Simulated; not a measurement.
Isolated molecules relaxed with PBE0-D4/def2-TZVP; ΔE leaves out vibrations. CBS: MP2 limit from def2 TZ/QZ plus the TZ coupled-cluster correction, frozen cores. This one scheme is used for every species. DFT in def2-TZVPP. B3LYP here is the variant with VWN-RPA as its local correlation; programs differ in this. HSE06 is defined as in plane-wave codes. For Br, Ga outer-core shells are correlated without core-valence functions, which leaves a few kJ/mol of doubt a bond. Scalar relativity is left out up to krypton. Each species was taken in one conformer, which may not be the lowest.

Consider the ligand exchange at a Ga–Br bond: `[CH3][Ga]([F])[Br]` + H₂S → `[CH3][Ga]([F])[SH]` + HBr.

```json
{"level": "LDA (SPW92)", "ΔE (kJ/mol)": "31.4", "difference from CCSD(T)/CBS": "-6.7"}
{"level": "PBE-D4", "ΔE (kJ/mol)": "34.6", "difference from CCSD(T)/CBS": "-3.5"}
{"level": "BLYP-D4", "ΔE (kJ/mol)": "36.4", "difference from CCSD(T)/CBS": "-1.7"}
{"level": "r2SCAN-D4", "ΔE (kJ/mol)": "38.2", "difference from CCSD(T)/CBS": "0.1"}
{"level": "B97M-V", "ΔE (kJ/mol)": "37.2", "difference from CCSD(T)/CBS": "-0.9"}
{"level": "PBE0-D4", "ΔE (kJ/mol)": "38.0", "difference from CCSD(T)/CBS": "-0.1"}
{"level": "B3LYP-D4", "ΔE (kJ/mol)": "39.2", "difference from CCSD(T)/CBS": "1.1"}
{"level": "r2SCANh-D4", "ΔE (kJ/mol)": "39.1", "difference from CCSD(T)/CBS": "1.0"}
{"level": "r2SCAN0-D4", "ΔE (kJ/mol)": "40.4", "difference from CCSD(T)/CBS": "2.3"}
{"level": "HSE06-D4", "ΔE (kJ/mol)": "38.2", "difference from CCSD(T)/CBS": "0.1"}
{"level": "BHLYP-D4", "ΔE (kJ/mol)": "44.1", "difference from CCSD(T)/CBS": "6.0"}
{"level": "CAM-B3LYP-D4", "ΔE (kJ/mol)": "39.8", "difference from CCSD(T)/CBS": "1.7"}
{"level": "ωB97X-V", "ΔE (kJ/mol)": "40.7", "difference from CCSD(T)/CBS": "2.6"}
{"level": "ωB97M-V", "ΔE (kJ/mol)": "40.0", "difference from CCSD(T)/CBS": "1.9"}
{"level": "B2PLYP", "ΔE (kJ/mol)": "40.6", "difference from CCSD(T)/CBS": "2.5"}
{"level": "PBE-QIDH", "ΔE (kJ/mol)": "40.7", "difference from CCSD(T)/CBS": "2.6"}
{"level": "PBE", "ΔE (kJ/mol)": "35.4", "difference from CCSD(T)/CBS": "-2.7"}
{"level": "revPBE", "ΔE (kJ/mol)": "36.6", "difference from CCSD(T)/CBS": "-1.5"}
{"level": "r2SCAN", "ΔE (kJ/mol)": "38.4", "difference from CCSD(T)/CBS": "0.3"}
{"level": "PBE0", "ΔE (kJ/mol)": "38.7", "difference from CCSD(T)/CBS": "0.6"}
{"level": "B3LYP", "ΔE (kJ/mol)": "40.5", "difference from CCSD(T)/CBS": "2.4"}
{"level": "r2SCANh", "ΔE (kJ/mol)": "39.4", "difference from CCSD(T)/CBS": "1.3"}
{"level": "HSE06", "ΔE (kJ/mol)": "38.8", "difference from CCSD(T)/CBS": "0.7"}
{"level": "BHLYP", "ΔE (kJ/mol)": "44.7", "difference from CCSD(T)/CBS": "6.6"}
{"level": "CAM-B3LYP", "ΔE (kJ/mol)": "40.5", "difference from CCSD(T)/CBS": "2.4"}
{"level": "LC-ωPBE", "ΔE (kJ/mol)": "38.6", "difference from CCSD(T)/CBS": "0.5"}
{"level": "RPA@PBE/def2-TZVPP", "ΔE (kJ/mol)": "37.3", "difference from CCSD(T)/CBS": "-0.8"}
{"level": "HF/def2-SVP", "ΔE (kJ/mol)": "49.8", "difference from CCSD(T)/CBS": "11.7"}
{"level": "MP2/def2-SVP", "ΔE (kJ/mol)": "40.7", "difference from CCSD(T)/CBS": "2.6"}
{"level": "CCSD/def2-SVP", "ΔE (kJ/mol)": "40.3", "difference from CCSD(T)/CBS": "2.2"}
{"level": "CCSD(T)/def2-SVP", "ΔE (kJ/mol)": "38.7", "difference from CCSD(T)/CBS": "0.6"}
{"level": "HF/def2-TZVPP", "ΔE (kJ/mol)": "52.9", "difference from CCSD(T)/CBS": "14.8"}
{"level": "MP2/def2-TZVPP", "ΔE (kJ/mol)": "39.5", "difference from CCSD(T)/CBS": "1.4"}
{"level": "SCS-MP2/def2-TZVPP", "ΔE (kJ/mol)": "41.0", "difference from CCSD(T)/CBS": "2.9"}
{"level": "CCSD/def2-TZVPP", "ΔE (kJ/mol)": "40.9", "difference from CCSD(T)/CBS": "2.8"}
{"level": "CCSD(T)/def2-TZVPP", "ΔE (kJ/mol)": "38.9", "difference from CCSD(T)/CBS": "0.8"}
{"level": "MP2/def2-QZVPP", "ΔE (kJ/mol)": "39.0", "difference from CCSD(T)/CBS": "0.9"}
{"level": "HF/CBS(def2)", "ΔE (kJ/mol)": "53.0", "difference from CCSD(T)/CBS": "14.9"}
{"level": "MP2/CBS(def2)", "ΔE (kJ/mol)": "38.6", "difference from CCSD(T)/CBS": "0.5"}
{"level": "CCSD/CBS(def2)", "ΔE (kJ/mol)": "40.0", "difference from CCSD(T)/CBS": "1.9"}
{"level": "CCSD(T)/CBS", "ΔE (kJ/mol)": "38.1", "difference from CCSD(T)/CBS": "0"}
```

Largest T1 diagnostic among the species: 0.013.

Leaving LDA and LC-ωPBE aside and taking each functional with its dispersion term where it has one, the values, not all of them listed here, spread over 10.0 kJ/mol, from revPBE-D4 to BHLYP-D4. LDA lies −4.1 kJ/mol from PBE without D4. In def2-TZVPP, CCSD(T) changes the Hartree–Fock value by −14.0 kJ/mol (the triples alone add −2.0 kJ/mol) and MP2 changes it by −13.4 kJ/mol. From PBE to PBE0 (25 % exact exchange), in def2-TZVPP and without D4, ΔE moves by +3.3 kJ/mol.

CCSD(T)/CBS has its own doubt, a few kJ/mol and more with outer-core shells, so smaller differences from it don't rank the levels.

Wall times of runs on species here (2 to 8 atoms): BLYP-D4/def2-TZVPP single point (4 runs), 0.2 to 1.7 s each on 2 to 4 threads; CAM-B3LYP-D4/def2-TZVPP single point (4 runs), 0.25 to 2.9 s each on 2 to 4 threads; r2SCAN0-D4/def2-TZVPP single point (4 runs), 0.55 to 4.7 s each on 2 to 4 threads; BHLYP-D4/def2-TZVPP single point (4 runs), 0.4 to 75 s each on 2 to 4 threads; CCSD(T)/def2-QZVPP single point (2 runs), 6.5 to 8 s each on 2 threads; PBE0-D4/def2-TZVP vibrational analysis (4 runs), 2.9 to 93 s each on 2 to 4 threads. They ran on AMD EPYC 7R13 or Intel Xeon Platinum 8581C (where recorded). Some hosts were shared with other jobs. The program was a development build.
